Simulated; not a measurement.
Values are calculated unless marked as measured or tabulated.
Coulomb parameter of the 6d shell of the rutherfordium ion Rf2+ in the model configuration [Rn] 5f14 6d1 7s1, as a second difference U = [E(n + 0.5) + E(n - 0.5) - 2 E(n)] / (0.5)^2 with all orbitals relaxed. "Bare": the charge of the atom changes with n. "Screened": the 7s shell takes up the change at fixed total charge, which measures U(6d,6d) + U(7s,7s) - 2 U(6d,7s). Level of theory: scalar-relativistic Kohn-Sham, PBE, spin-unpolarised, spherical densities, point nucleus (a radial shooting solver on a logarithmic mesh with Libxc functionals).

case                   configuration  E - E(n) (eV)
start              [Rn] 5f14 6d1 7s1          0.000
bare +0.5        [Rn] 5f14 6d1.5 7s1         -7.422
bare -0.5        [Rn] 5f14 6d0.5 7s1          9.714
screened +0.5  [Rn] 5f14 6d1.5 7s0.5          1.260
screened -0.5  [Rn] 5f14 6d0.5 7s1.5         -1.187

U(bare) = 9.168 eV, U(screened by 7s) = 0.295 eV, against the Slater integral F0(6d,6d) = 10.791 eV with frozen orbitals.

Time and hardware: 5 timed runs behind this needed 0.21 to 0.24 s of wall time each (median 0.22 s), on one thread (processor not recorded).
